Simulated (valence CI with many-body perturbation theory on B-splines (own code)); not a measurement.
## At4+: configurations and terms from energies and g

Calculated by relativistic CI+MBPT: three valence electrons over a frozen Dirac-Fock core [Xe] 4f14 5d10, a basis of 11 s, 11 p, 9 d, 7 f, 5 g, 2 h, 1 i functions for each j, with the one-electron correlation potential Σ1 (screened to all orders), the two-electron term Σ2, the three-electron term Σ3, Breit, model QED; selected single and double excitations, second order for the rest, scaled by the run's own slope (own B-spline code, finite nucleus).

No measured spectrum was set against this ion. As an estimate, levels hold to about 250 cm⁻¹ or 0.2 % of their energy and the worst to 1 %, as in measured heavy ions of charge 2 to 7; those with d or f electrons hold less well. Core correlation moves these levels by up to 12000 cm⁻¹, and in measured spectra 5 to 20 % of such shifts remained as error; rates that hang on mixing are uncertain with them. The list stops below the first excitations out of the core.

| No. | J | Parity | E (cm⁻¹) | g |
| --- | --- | --- | --- | --- |
| 1 | 1/2 | odd | 0.0 | 0.665 |
| 2 | 3/2 | odd | 36248 | 1.334 |
| 3 | 1/2 | even | 93785 | 2.469 |
| 4 | 3/2 | even | 117990 | 1.694 |
| 6 | 3/2 | even | 139380 | 0.896 |
| 7 | 1/2 | even | 148270 | 1.103 |
| 9 | 3/2 | even | 166480 | 0.857 |
| 10 | 1/2 | even | 174500 | 1.998 |
| 13 | 3/2 | even | 188030 | 1.220 |
| 14 | 5/2 | odd | 191220 | 0.857 |
| 15 | 7/2 | odd | 191570 | 1.143 |
| 16 | 1/2 | odd | 209680 | 0.666 |
| 17 | 3/2 | odd | 220600 | 1.334 |

Energies count from the lowest level. Strongly mixed levels and levels close to another of their J and parity are left out, so the numbers can have gaps.

Task: Give configuration and LS term of each level.

Result: 1: 6s²6p ²P°; 2: 6s²6p ²P°; 3: 6s6p² ⁴P; 4: 6s6p² ⁴P; 6: 6s6p² ²D; 7: 6s6p² ²P; 9: 6s²6d ²D; 10: 6s²7s ²S; 13: 6s6p² ²P; 14: 5f6s² ²F°; 15: 5f6s² ²F°; 16: 6s²7p ²P°; 17: 6s²7p ²P°.

Timing: the run behind this took 2.3 min of wall time on one thread of Intel Xeon at 2.3 GHz. The host was shared with other jobs.
